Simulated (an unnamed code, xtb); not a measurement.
**Isomers of C3HF5O in order of energy**

3 gas-phase structures of C3HF5O, from a drawn sample of its isomers (lower ones may exist). Each was relaxed with GFN2-xTB; where two conformers were screened, the lower at r2SCAN-D4/def2-SVP is listed:

A. `F[C@@H]1O[C@]1(F)C(F)(F)F`, a singlet
B. `FC(F)(F)[C@@H]1OC1(F)F`, a singlet
C. `O=CC(F)(F)C(F)(F)F`, a singlet

Task: Which do you expect lowest at r2SCAN-D4/def2-SVP, and how would the others follow?

Result: Calculated order at r2SCAN-D4/def2-SVP: C (0.0), B (7.5), A (12.3) kcal/mol.

Energies above the lowest of each column, in kcal/mol; the last columns are at B3LYP-D3(BJ)/def2-SVP geometries (a dash: not run or not comparable):

```csv
structure,GFN2-xTB,HF/STO-3G,r2SCAN-D4/def2-SVP,B3LYP-D3(BJ)/def2-SVP,CCSD(T)/def2-SVP + ΔMP2/def2-TZVPP
C,13.1,2.1,0.0,0.0,0.0
B,0.0,0.0,7.5,9.8,10.2
A,6.4,5.9,12.3,14.9,–
```

CCSD(T)/def2-SVP + ΔMP2/def2-TZVPP puts C lowest of those it was run on; GFN2-xTB picks B, HF/STO-3G picks B. Some further structures that were screened fall inside this span and aren't listed. Flexible structures stand in one conformer each, not always the lowest. Frequencies (GFN2-xTB) were run for B, C alone. ΔMP2 is the change of the MP2 energy from the smaller to the larger basis.

Programs: unnamed code, xtb 6.7.1.

Wall times with 10 atoms in the input: unnamed code (13 runs), 0.25 to 46 s each. They ran on 4 threads of Arm Neoverse V1. Each time covers all that its run computed. The hosts were shared with other jobs. The unnamed code was a development build.
